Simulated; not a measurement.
A set of 12 reactions (ligand exchange), with CCSD(T)/CBS values in kJ/mol:

```
                                                                     reaction      ΔE
                             `OC(O)(O)[SiH2]F` + HCl → `F[SiH2]Cl` + `OC(O)O`  -131.0
                                    `CNB[SiH3]` + `NCN` → `NCN[SiH3]` + `BNC`   -58.4
  `B[SiH](C)[SiH3]` + `[NH2][GeH2][OH]` → `[OH][GeH2][NH][SiH3]` + `B[SiH2]C`   -54.5
               `Cl[Si](Cl)(Cl)[SeH]` + `N=C=O` → `O=C=N[Si](Cl)(Cl)Cl` + H₂Se   -31.6
                                `[NH2][Ge][SH]` + HCl → `[NH2][Ge][Cl]` + H₂S   -30.2
`[F][GeH2][CH2][SiH3]` + `N1[SiH2]P1` → `[SiH3]N1[SiH2]P1` + `[CH3][GeH2][F]`   -71.6
                `CC(=O)N[SiH2]Cl` + `[SiH3]S` → `[SiH3]S[SiH2]Cl` + `CC(N)=O`    -3.8
                    `BC1=CC1F` + `S[CH2][GeH3]` → `BS[CH2][GeH3]` + `FC1C=C1`   -68.7
   `[Cl][Ge]([Cl])([Cl])[Cl]` + `CCNC` → `CC[N](C)[Ge]([Cl])([Cl])[Cl]` + HCl    31.0
                      `[OH][SnH2][AlH2]` + NH₃ → `[NH2][SnH2][OH]` + `[AlH3]`    44.2
            `B[CH2][AlH][GeH3]` + `CC(N)=O` → `BNC(C)=O` + `[CH3][AlH][GeH3]`   -76.8
              `[OH][SnH2][SiH2]Cl` + `CNC` → `C[N](C)[SnH2][OH]` + `[SiH3]Cl`    14.9
```

Calculated with an electronic-structure code (gas phase, PBE0-D4/def2-TZVP geometries, no zero-point term in ΔE). CBS: MP2 limit from def2 TZ/QZ plus the TZ coupled-cluster correction, frozen cores. This one scheme is used for every species. DFT in def2-TZVPP. B3LYP here is the variant with VWN-RPA as its local correlation; programs differ in this. def2 core potentials past Kr. For Ge, Se, Sn outer-core shells are correlated without core-valence functions, which leaves a few kJ/mol of doubt a bond. Scalar relativity is left out up to krypton. Each species was taken in one conformer, which may not be the lowest.

Give the mean, mean absolute and largest difference (level minus CCSD(T)/CBS, kJ/mol) for: B3LYP-D4, ωB97X-V, ωB97M-V, B2PLYP, r2SCAN, PBE0, MP2/def2-TZVPP, CCSD/def2-TZVPP, CCSD(T)/def2-TZVPP, HF/def2-QZVPP, MP2/def2-QZVPP, SCS-MP2/def2-QZVPP, MP2/CBS(def2), CCSD/CBS(def2). (Estimate.)

The program gave:
```
             level  mean  mean absolute  largest
          B3LYP-D4   1.4            4.4      8.8
           ωB97X-V   0.7            2.8      8.6
           ωB97M-V   0.6            3.2      9.3
            B2PLYP  -0.3            4.3     13.7
            r2SCAN   4.8            6.0     16.1
              PBE0   7.4            9.3     21.5
    MP2/def2-TZVPP  -3.6            3.9     -7.3
   CCSD/def2-TZVPP  -1.3            3.1    -10.3
CCSD(T)/def2-TZVPP  -0.7            2.0     -6.7
     HF/def2-QZVPP  -7.1           16.3     30.4
    MP2/def2-QZVPP  -3.4            3.8     -8.6
SCS-MP2/def2-QZVPP  -4.3            5.3    -11.6
     MP2/CBS(def2)  -2.9            4.0     -8.7
    CCSD/CBS(def2)  -0.6            2.3      4.1
```

The largest T1 diagnostic in the set is 0.018, for `N=C=O` (customary mark 0.02).

CCSD(T)/CBS is a level of theory with its own doubt, and the functionals carry their triple-zeta basis error, so these figures describe this set and don't rank the functionals.

Wall-clock times of runs on species here (2 to 16 atoms): PBE0-D4/def2-TZVPP single point (45 runs), 0.2 to 4.8 s each on 2 to 4 threads, plus one NVIDIA H100 GPU for 3 of the runs; wB97X-V/def2-TZVPP single point (45 runs), 0.45 to 13 s each on 2 to 4 threads, plus one NVIDIA H100 GPU for 3 of the runs; wB97M-V/def2-TZVPP single point (45 runs), 0.7 to 18 s each on 2 to 4 threads, plus one NVIDIA H100 GPU for 3 of the runs; CCSD(T)/def2-QZVPP single point (8 runs), 0.95 to 28 s each on 2 threads, plus one NVIDIA H100 GPU for one of the runs; PBE0-D4/def2-TZVP relaxation (45 runs), 0.6 to 90 s each on 2 to 4 threads, plus one NVIDIA H100 GPU for 3 of the runs; PBE0-D4/def2-TZVP vibrational analysis (34 runs), 1.5 s to 3.5 min each on 2 to 4 threads, plus one NVIDIA H100 GPU for one of the runs. They ran on various AMD EPYC, Arm Neoverse and Intel Xeon processors (where recorded). Some hosts and some GPUs were shared, and the program was a development build.
